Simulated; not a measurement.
Start from `C[B-]1(F)OC(C(F)(F)F)=CC(C(F)(F)F)=[O+]1` and change one element to get `[CH3][Al-]1([F])[O]C(C(F)(F)F)=CC(C(F)(F)F)=[O+]1`.

PBE0-D4/def2-TZVP geometries, multiplicity 1.

| property | `C[B-]1(F)OC(C(F)(F)F)=CC(C(F)(F)F)=[O+]1` |
| --- | --- |
| size of the dipole moment (B3LYP/def2-TZVPP) / D | 2.61 |
| LUMO energy (PBE/def2-TZVPP) / eV | -4.39 |
| HOMO energy (ωB97M-V/def2-TZVPP) / eV | -10.94 |
| HOMO–LUMO gap (PBE0/def2-TZVPP) / eV | 5.16 |
| LUMO energy (PBE0/def2-TZVPP) / eV | -3.63 |
| HOMO energy (B3LYP/def2-TZVPP) / eV | -8.59 |

**Question.** What does the change do to each property? (Best estimate.)

**Answer.** The calculation gave: 
```json
{"property": "size of the dipole moment (B3LYP/def2-TZVPP) / D", "`[CH3][Al-]1([F])[O]C(C(F)(F)F)=CC(C(F)(F)F)=[O+]1`": "2.72", "shift": "0.11"}
{"property": "LUMO energy (PBE/def2-TZVPP) / eV", "`[CH3][Al-]1([F])[O]C(C(F)(F)F)=CC(C(F)(F)F)=[O+]1`": "-4.39", "shift": "0.00"}
{"property": "HOMO energy (ωB97M-V/def2-TZVPP) / eV", "`[CH3][Al-]1([F])[O]C(C(F)(F)F)=CC(C(F)(F)F)=[O+]1`": "-10.77", "shift": "0.17"}
{"property": "HOMO–LUMO gap (PBE0/def2-TZVPP) / eV", "`[CH3][Al-]1([F])[O]C(C(F)(F)F)=CC(C(F)(F)F)=[O+]1`": "4.93", "shift": "-0.23"}
{"property": "LUMO energy (PBE0/def2-TZVPP) / eV", "`[CH3][Al-]1([F])[O]C(C(F)(F)F)=CC(C(F)(F)F)=[O+]1`": "-3.63", "shift": "0.00"}
{"property": "HOMO energy (B3LYP/def2-TZVPP) / eV", "`[CH3][Al-]1([F])[O]C(C(F)(F)F)=CC(C(F)(F)F)=[O+]1`": "-8.33", "shift": "0.26"}
```

Dipoles are sizes alone; their direction can turn.

B3LYP here is the variant with VWN-RPA as its local correlation; programs differ in this.

Wall times of runs on species here (20 atoms): B97M-V/def2-TZVPP single point (2 runs), 4.3 to 7.5 s each; PBE0-D4/def2-TZVPP single point (2 runs), 5 to 7 s each; wB97M-V/def2-TZVPP single point (2 runs), 6.5 to 7.5 s each; PBE0-D4/def2-TZVP relaxation (2 runs), 41 s each. They ran on one NVIDIA H100 GPU, with 11 threads of AMD EPYC 7R13. The hosts were shared, and the program was a development build.
